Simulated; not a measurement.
Np II, 92 electrons, occupied as [Rn] 5f4 6d1 7s1.

Calculated with a radial shooting solver on a logarithmic mesh with Libxc functionals: Dirac Kohn-Sham, PBEsol, spin-unpolarised, spherical densities, point nucleus; open shells are shared between the two j in proportion to 2j + 1.

Energy parts (eV):
part                       energy
total                  -785650.25
kinetic                 970098.10
electron-nucleus      -2034542.40
Hartree                 291885.86
exchange-correlation    -13091.81

Orbitals (lengths in bohr, moments of r in powers of bohr; <r^-3> diverges for s and p1/2; r(90%) holds 90 % of the orbital's charge):
orbital     occ.  eigenvalue (eV)  r(90%)  <r^-3>       <r^4>
1s1/2          2        -118907.3  0.0249       -   1.845e-07
2s1/2          2        -22303.52  0.0880       -  0.00002491
2p1/2          2        -21509.27  0.0762       -  0.00001422
2p3/2          4        -17469.20  0.0899   36740  0.00002736
3s1/2          2        -5654.969   0.214       -   0.0008862
3p1/2          2        -5295.091   0.206       -   0.0007509
3p3/2          4        -4361.540   0.232    9153    0.001209
3d3/2          4        -3796.141   0.207    1631   0.0007631
3d5/2          6        -3607.951   0.214    1247   0.0008740
4s1/2          2        -1455.236   0.450       -     0.01790
4p1/2          2        -1292.863   0.453       -     0.01820
4p3/2          4        -1048.038   0.505    2428     0.02805
4d3/2          4        -790.8034   0.512   406.9     0.02925
4d5/2          6        -745.9557   0.527   302.7     0.03294
4f5/2          6        -407.6254   0.534   75.20     0.03451
4f7/2          8        -395.8271   0.542   70.28     0.03655
5s1/2          2        -330.5399   0.922       -      0.3191
5p1/2          2        -267.0233   0.966       -      0.3822
5p3/2          4        -208.1643    1.08   581.5      0.5949
5d3/2          4        -115.4623    1.23   80.86       1.001
5d5/2          6        -106.7124    1.27   59.26       1.143
6s1/2          2         -55.9188    2.04       -       7.679
6p1/2          2         -37.4606    2.31       -       12.55
6p3/2          4         -27.8238    2.67   90.73       22.26
5f5/2    1.71429         -10.8591    2.24   6.563       12.77
5f7/2    2.28571          -9.8888    2.33   5.935       15.04
7s1/2          1          -9.4815    5.30       -       339.9
6d3/2        0.4          -8.3101    4.33   5.951       150.9
6d5/2        0.6          -7.6884    4.56   4.128       184.6

The highest occupied level is 6d5/2 at -7.688 eV. The density falls to 0.001 e/bohr^3 at r = 4.74 bohr. For comparison, the ionisation energy in NIST's Atomic Spectra Database is 11.5 eV (semi-empirical). In exact Kohn-Sham theory the highest level is minus the ionisation energy, but local and semilocal functionals leave it too shallow, through self-interaction and a potential that decays too fast; potentials with the right tail come closer.

Beside tabulated values, note that spin-unpolarised runs miss the spin-polarisation part of the exchange energy of open shells.

The calculation behind this needed 0.27 s of wall time on one thread (processor not recorded).
